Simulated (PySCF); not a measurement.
C5H14AlN, SMILES C[N](C)[AlH][CH2]CC, GFN2-xTB optimised geometry.

```
21

Al    -0.71    -0.34     0.00
H     -1.45    -1.70     0.00
N     -1.79     1.09     0.00
C     -3.24     0.93    -0.01
C     -1.38     2.48     0.01
H     -3.69     1.39     0.88
H     -3.68     1.39    -0.90
H     -3.47    -0.14    -0.01
H     -1.75     3.01    -0.88
H     -1.76     3.00     0.90
H     -0.29     2.53     0.01
C      1.29    -0.34     0.00
C      1.74    -1.81     0.02
C      3.26    -1.96     0.01
H      1.73     0.18     0.86
H      1.73     0.15    -0.88
H      1.33    -2.30     0.92
H      1.32    -2.34    -0.84
H      3.68    -1.51    -0.88
H      3.55    -3.01     0.03
H      3.69    -1.47     0.88
```

Density from PySCF with PBE0/def2-SVP at that geometry.

Minimum of the electron density along straight lines between bonded atoms, close to the bond critical point (lines longer than 1.1 times the sum of covalent radii, or with two minima, are not listed):

```json
[
 {"bond": "Al1–H2", "length / Å": "1.544", "ρ at the minimum / e bohr⁻³": "0.084", "∇²ρ there / e bohr⁻⁵": "0.30", "position (fraction from the first atom)": "0.51"},
 {"bond": "Al1–N3", "length / Å": "1.799", "ρ at the minimum / e bohr⁻³": "0.091", "∇²ρ there / e bohr⁻⁵": "0.63", "position (fraction from the first atom)": "0.42"},
 {"bond": "N3–C4", "length / Å": "1.451", "ρ at the minimum / e bohr⁻³": "0.269", "∇²ρ there / e bohr⁻⁵": "-0.75", "position (fraction from the first atom)": "0.60"},
 {"bond": "N3–C5", "length / Å": "1.450", "ρ at the minimum / e bohr⁻³": "0.270", "∇²ρ there / e bohr⁻⁵": "-0.76", "position (fraction from the first atom)": "0.60"},
 {"bond": "C4–H6", "length / Å": "1.097", "ρ at the minimum / e bohr⁻³": "0.275", "∇²ρ there / e bohr⁻⁵": "-1.00", "position (fraction from the first atom)": "0.62"},
 {"bond": "C4–H7", "length / Å": "1.097", "ρ at the minimum / e bohr⁻³": "0.275", "∇²ρ there / e bohr⁻⁵": "-1.00", "position (fraction from the first atom)": "0.62"},
 {"bond": "C4–H8", "length / Å": "1.093", "ρ at the minimum / e bohr⁻³": "0.278", "∇²ρ there / e bohr⁻⁵": "-1.04", "position (fraction from the first atom)": "0.63"},
 {"bond": "C5–H9", "length / Å": "1.097", "ρ at the minimum / e bohr⁻³": "0.275", "∇²ρ there / e bohr⁻⁵": "-1.00", "position (fraction from the first atom)": "0.63"},
 {"bond": "C5–H10", "length / Å": "1.097", "ρ at the minimum / e bohr⁻³": "0.274", "∇²ρ there / e bohr⁻⁵": "-1.00", "position (fraction from the first atom)": "0.63"},
 {"bond": "C5–H11", "length / Å": "1.091", "ρ at the minimum / e bohr⁻³": "0.278", "∇²ρ there / e bohr⁻⁵": "-1.03", "position (fraction from the first atom)": "0.63"},
 {"bond": "Al1–C12", "length / Å": "2.000", "ρ at the minimum / e bohr⁻³": "0.079", "∇²ρ there / e bohr⁻⁵": "0.30", "position (fraction from the first atom)": "0.40"},
 {"bond": "C12–C13", "length / Å": "1.538", "ρ at the minimum / e bohr⁻³": "0.235", "∇²ρ there / e bohr⁻⁵": "-0.51", "position (fraction from the first atom)": "0.50"},
 {"bond": "C13–C14", "length / Å": "1.525", "ρ at the minimum / e bohr⁻³": "0.244", "∇²ρ there / e bohr⁻⁵": "-0.56", "position (fraction from the first atom)": "0.50"},
 {"bond": "C12–H15", "length / Å": "1.100", "ρ at the minimum / e bohr⁻³": "0.264", "∇²ρ there / e bohr⁻⁵": "-0.89", "position (fraction from the first atom)": "0.62"},
 {"bond": "C12–H16", "length / Å": "1.100", "ρ at the minimum / e bohr⁻³": "0.264", "∇²ρ there / e bohr⁻⁵": "-0.89", "position (fraction from the first atom)": "0.62"},
 {"bond": "C13–H17", "length / Å": "1.095", "ρ at the minimum / e bohr⁻³": "0.274", "∇²ρ there / e bohr⁻⁵": "-0.98", "position (fraction from the first atom)": "0.62"},
 {"bond": "C13–H18", "length / Å": "1.095", "ρ at the minimum / e bohr⁻³": "0.274", "∇²ρ there / e bohr⁻⁵": "-0.98", "position (fraction from the first atom)": "0.62"},
 {"bond": "C14–H19", "length / Å": "1.089", "ρ at the minimum / e bohr⁻³": "0.275", "∇²ρ there / e bohr⁻⁵": "-1.00", "position (fraction from the first atom)": "0.62"},
 {"bond": "C14–H20", "length / Å": "1.088", "ρ at the minimum / e bohr⁻³": "0.275", "∇²ρ there / e bohr⁻⁵": "-1.00", "position (fraction from the first atom)": "0.62"},
 {"bond": "C14–H21", "length / Å": "1.089", "ρ at the minimum / e bohr⁻³": "0.275", "∇²ρ there / e bohr⁻⁵": "-1.00", "position (fraction from the first atom)": "0.62"}
]
```
